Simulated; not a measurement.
Species: the berkelium ion Bk+. Configuration: [Xe] 4f14 5d10 5f9.5 6s1.5 6p6 7s1 (fractional occupations, a model configuration). Method: Dirac Kohn-Sham, PBE, spin-unpolarised, spherical densities, point nucleus; open shells fill j = l - 1/2 first; computed with a radial shooting solver on a logarithmic mesh with Libxc functionals.

Spin-orbit splittings of the eigenvalues, e(l+1/2) - e(l-1/2), with zeta = 2 splitting/(2l+1) and mean radii in bohr:

2p: occ. 6; splitting (eV) 5003; zeta (eV) 3335; <r> j=l-1/2 0.04175; <r> j=l+1/2 0.05270
3p: occ. 6; splitting (eV) 1169; zeta (eV) 779.3; <r> j=l-1/2 0.1270; <r> j=l+1/2 0.1467
3d: occ. 10; splitting (eV) 229.3; zeta (eV) 91.73; <r> j=l-1/2 0.1261; <r> j=l+1/2 0.1317
4p: occ. 6; splitting (eV) 312.8; zeta (eV) 208.5; <r> j=l-1/2 0.2909; <r> j=l+1/2 0.3288
4d: occ. 10; splitting (eV) 56.33; zeta (eV) 22.53; <r> j=l-1/2 0.3234; <r> j=l+1/2 0.3344
4f: occ. 14; splitting (eV) 15.32; zeta (eV) 4.378; <r> j=l-1/2 0.3190; <r> j=l+1/2 0.3243
5p: occ. 6; splitting (eV) 78.54; zeta (eV) 52.36; <r> j=l-1/2 0.6222; <r> j=l+1/2 0.7027
5d: occ. 10; splitting (eV) 11.65; zeta (eV) 4.660; <r> j=l-1/2 0.7751; <r> j=l+1/2 0.8032
5f: occ. 9.5; splitting (eV) 1.435; zeta (eV) 0.4099; <r> j=l-1/2 1.228; <r> j=l+1/2 1.279
6p: occ. 6; splitting (eV) 12.06; zeta (eV) 8.041; <r> j=l-1/2 1.493; <r> j=l+1/2 1.764
6d: occ. 0; splitting (eV) 0.5853; zeta (eV) 0.2341; <r> j=l-1/2 2.926; <r> j=l+1/2 3.122
7p: occ. 0; splitting (eV) 1.010; zeta (eV) 0.6734; <r> j=l-1/2 4.529; <r> j=l+1/2 5.219

Timing: the run behind this took 0.3 s of wall time on one thread (processor not recorded).
